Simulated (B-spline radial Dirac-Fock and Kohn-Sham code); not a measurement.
**Conversion-electron coefficients: Sg, 412 keV**

Z = 106 (seaborgium), transition energy 412 keV. The computed values come from a radial B-spline solver: a Dirac-Hartree-Slater potential of the neutral atom with a Latter tail (no hole, which puts coefficients of high multipoles low close above an edge), finite nucleus with surface currents. Subshells that would emit electrons below 1 keV are left out.

```tsv
subshell	electron energy (keV)	E2	E4	E5	M1	M2
K	246.29	0.0640	0.316	0.619	1.14	2.30
L1	379.11	0.0218	0.462	1.69	0.230	0.703
L2	380.00	0.0574	2.26	9.41	0.0423	0.142
L3	388.04	0.0118	0.270	1.11	0.000564	0.0382
M1	403.30	0.00594	0.151	0.596	0.0566	0.185
M2	403.74	0.0162	0.704	3.09	0.0117	0.0414
M3	405.66	0.00361	0.0863	0.369	0.000165	0.0120
M4	406.36	6.60e-05	0.0128	0.160	5.67e-06	0.000252
M5	406.71	2.16e-05	0.00553	0.0474	3.28e-06	1.31e-05
total		0.191	4.65	18.8	1.51	3.51
```

Task: For a pure E5 transition, what fraction of decays emits a photon?

Result: 1/(1 + α) = 0.0504 with the total α = 18.8; the total includes the outer subshells that are not listed.
